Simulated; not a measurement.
Effect of the nuclear size on neutral livermorium, [Rn] 5f14 6d10 7s2 7p4. Method: Dirac Kohn-Sham, LDA (Slater exchange, Perdew-Wang correlation), spin-unpolarised, spherical densities, finite nucleus; open shells fill j = l - 1/2 first; Fermi nuclear charge, rms radius 6.12 fm; computed with a radial shooting solver on a logarithmic mesh with Libxc functionals. The rms radius is varied about that value; shifts are against it.

[
 {"rms radius (fm)": "5.4063", "total energy shift (eV)": "-899", "density at nucleus (e/bohr^3)": "5.709e+07", "1s1/2 shift (meV)": "-312000", "2s1/2 shift (meV)": "-70100", "6s1/2 shift (meV)": "-387", "6p1/2 shift (meV)": "-65.0", "7s1/2 shift (meV)": "-57.5", "7p1/2 shift (meV)": "-4.52", "7p3/2 shift (meV)": "3.02"},
 {"rms radius (fm)": "5.694", "total energy shift (eV)": "-538", "density at nucleus (e/bohr^3)": "5.414e+07", "1s1/2 shift (meV)": "-187000", "2s1/2 shift (meV)": "-41900", "6s1/2 shift (meV)": "-232", "6p1/2 shift (meV)": "-38.9", "7s1/2 shift (meV)": "-34.4", "7p1/2 shift (meV)": "-2.71", "7p3/2 shift (meV)": "1.81"},
 {"rms radius (fm)": "6.1226", "total energy shift (eV)": "0", "density at nucleus (e/bohr^3)": "5.027e+07", "1s1/2 shift (meV)": "0.000", "2s1/2 shift (meV)": "0.000", "6s1/2 shift (meV)": "0.000", "6p1/2 shift (meV)": "0.000", "7s1/2 shift (meV)": "0.000", "7p1/2 shift (meV)": "0.000", "7p3/2 shift (meV)": "0.000"},
 {"rms radius (fm)": "6.3553", "total energy shift (eV)": "292", "density at nucleus (e/bohr^3)": "4.839e+07", "1s1/2 shift (meV)": "101000", "2s1/2 shift (meV)": "22700", "6s1/2 shift (meV)": "125", "6p1/2 shift (meV)": "21.2", "7s1/2 shift (meV)": "18.6", "7p1/2 shift (meV)": "1.48", "7p3/2 shift (meV)": "-0.982"},
 {"rms radius (fm)": "7.1757", "total energy shift (eV)": "1320", "density at nucleus (e/bohr^3)": "4.273e+07", "1s1/2 shift (meV)": "459000", "2s1/2 shift (meV)": "102000", "6s1/2 shift (meV)": "566", "6p1/2 shift (meV)": "96.2", "7s1/2 shift (meV)": "83.9", "7p1/2 shift (meV)": "6.70", "7p3/2 shift (meV)": "-4.45"}
]

Slopes of the eigenvalues against <r^2> in GHz/fm^2, as finite differences over the two radii next to the reference (eigenvalue slopes, not the field-shift constants of lines): 1s1/2 8750000, 2s1/2 1960000, 6s1/2 10800, 6p1/2 1820, 7s1/2 1610, 7p1/2 127, 7p3/2 -84.6.

Time and hardware: 5 timed runs behind this took 0.18 to 0.19 s of wall time each (median 0.18 s), on one thread (processor not recorded).
